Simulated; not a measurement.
Results of a calculation; reference values are marked as such.
Cr3+, 21 electrons, occupied as [Ar] 3d2 4s1 (not the ground configuration).

Level of theory: scalar-relativistic Kohn-Sham, PBE, spin-polarised, spherical densities, finite nucleus; open shells are filled with parallel spins first; Fermi nuclear charge, rms radius 3.6452 fm (a radial shooting solver on a logarithmic mesh with Libxc functionals).

Energy parts (hartree):
part                       energy
total                 -1048.17173
kinetic                1058.92640
electron-nucleus      -2465.29162
Hartree                 405.41568
exchange-correlation    -47.22218

Orbitals (lengths in bohr, moments of r in powers of bohr; r(max) is where P^2 peaks):
orbital  occ.  eigenvalue (hartree)      <r>   r(max)
1s up       1             -217.8889  0.06356  0.04161
1s down     1             -217.8865  0.06356  0.04161
2s up       1             -26.38116   0.2933   0.2436
2s down     1             -26.34133   0.2929   0.2435
2p up       3             -22.45857   0.2601   0.1979
2p down     3             -22.42755   0.2597   0.1978
3s up       1              -4.47145   0.8771   0.7682
3s down     1              -4.37058   0.8780   0.7689
3p up       3              -3.39613   0.9206   0.7836
3p down     3              -3.29606   0.9220   0.7845
3d up       2              -1.73386    1.040   0.7679
3d down     0              -1.63332    1.044   0.7710
4s up       1              -1.19238    2.322    2.107
4s down     0              -1.10056    2.314    2.102

The highest occupied level is 4s up at -32.446 eV. The configuration is held as typed, so some empty levels lie below it. Spin moment in Bohr magnetons: 3.

Run time: the run behind this took 0.14 s of wall time on one thread (processor not recorded).
